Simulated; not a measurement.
Basis-set series for CH5FOSi, SMILES `FCO[SiH3]`. Total charge 0; spin multiplicity 1. All single points use the PBE0-D4/def2-TZVP geometry. It is one conformer, not always the lowest.

| functional | basis | functions | energy (Eh) | HOMO (eV) | LUMO (eV) |
| --- | --- | --- | --- | --- | --- |
| PBE0-D4 | def2-SVP | 85 | -505.08688 | -8.70 | 0.73 |
| PBE0-D4 | def2-TZVPP | 205 | -505.45347 | -8.83 | 0.20 |
| ωB97M-V | def2-SVP | 85 | -505.32959 | -11.05 | 2.67 |
| ωB97M-V | def2-TZVPP | 205 | -505.70420 | -11.20 | 1.89 |

(1) Give the rows for def2-QZVPP. (Estimate.)

Answers

(1) The calculation gave: 
| functional | basis | functions | energy (Eh) | HOMO (eV) | LUMO (eV) |
| --- | --- | --- | --- | --- | --- |
| PBE0-D4 | def2-QZVPP | 391 | -505.47555 | -8.86 | 0.03 |
| ωB97M-V | def2-QZVPP | 391 | -505.72495 | -11.23 | 1.46 |

Positive LUMOs are unbound and depend on the basis.

Results of the Gaussian-basis code of the program.

Wall times of runs on this molecule (9 atoms): PBE0-D4/def2-SVP single point, 1.1 s; PBE0-D4/def2-QZVPP single point, 8.5 s; wB97M-V/def2-TZVPP single point, 13 s; PBE0-D4/def2-TZVP vibrational analysis, 2 min. They ran on 2 threads of Arm Neoverse V1. The hosts were shared, and the program was a development build.
